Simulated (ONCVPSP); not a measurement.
**Before and after: ONCV potential for curium (Cm)**

| Item | Value |
| --- | --- |
| Element | curium |
| Generator | ONCVPSP 4.0.1 |
| Type | optimised norm-conserving Vanderbilt (ONCV) |
| Functional | PBE |
| Relativity | non-relativistic |
| Frozen core | [Xe] 4f14 |
| Valence charge | 28 |
| Reference configuration | 5d10 5f7 6s2 6p6 6d1 (charge +2) |
| Partial waves | 6s: rc 2.10 bohr, ncon 4, nbas 8, qcut 4.8 1/bohr, 3 projectors, debl 3.3 Ha; 6p: rc 1.90 bohr, ncon 4, nbas 8, qcut 3.8 1/bohr, 2 projectors, debl 2.2 Ha; 5d+6d: rc 1.30 bohr, ncon 5, nbas 9, qcut 11.5 1/bohr, 2 projectors; 5f: rc 1.30 bohr, ncon 5, nbas 9, qcut 12 1/bohr, 3 projectors, debl 1.5 Ha |
| Local potential | polynomial inside 1.30 bohr (lpopt 3, dvloc0 0 Ha) |
| Core correction | Teter function, fcfact 4.5, rcfact 1.7 |

Change: d: qcut 8.9.

Cutoffs: the cutoffs (Ha) at which the residual kinetic energy of the hardest occupied pseudo-wave falls to 1 and 0.1 mHa per electron; they do not see the model core or the augmentation charge, which bear on the density cutoff. Errors are all-electron minus pseudo energies relative to the spin-unpolarised reference configuration.

**Question.** How do hardness, ghosts and transferability respond?

**Answer.** The potential gets harder (63 Ha and 72 Ha → 90 Ha and 165 Ha); the errors of the 4 common tests hardly move; neither file shows a bound ghost.

```csv
quantity,base,changed
"cutoff, loose",63 Ha,90 Ha
"cutoff, tight",72 Ha,165 Ha
loose cutoff by channel,"s 9.9 Ha, p 47 Ha, d 51 Ha, f 63 Ha","s 9.9 Ha, p 47 Ha, d 90 Ha, f 63 Ha"
bound ghosts,none,none
GHOST(+) flags under 300 eV,"s at 22.6 eV, p at 91.7 eV","s at 22.6 eV, p at 91.7 eV"
"error for 5d10 5f7 6s2 6p6 6d1 7s2, meV [ΔE -16.47 eV]",-0.2,-0.1
"error for 5d10 5f7 6s2 6p6 6d1 7s1, meV [ΔE -10.66 eV]",+0.1,+0.1
"error for 5d10 5f7 6s2 6p6 6d0, meV [ΔE 19.70 eV]",-2.2,-2.0
"error for 5d10 5f7 6s2 6p6 6d1 7s1.5, meV [ΔE -14.14 eV]",0.0,0.0
s: phases at 2.13 bohr within 0.05 rad from the reference energy up to (Ha; the scan ends near 5),to the end of the scan,to the end of the scan
p: phases at 1.92 bohr within 0.05 rad from the reference energy up to (Ha; the scan ends near 5),2.7,2.7
d: phases at 1.32 bohr within 0.05 rad from the reference energy up to (Ha; the scan ends near 5),to the end of the scan,to the end of the scan
f: phases at 1.32 bohr within 0.05 rad from the reference energy up to (Ha; the scan ends near 5),to the end of the scan,to the end of the scan
"rms error of d²Exc/dni dnj with the model core, mHa",1.24,1.19
```

Cost: of two timed runs behind this, the shorter took 8.3 s of wall time and the longer 8.5 s, on one thread (processor not recorded).
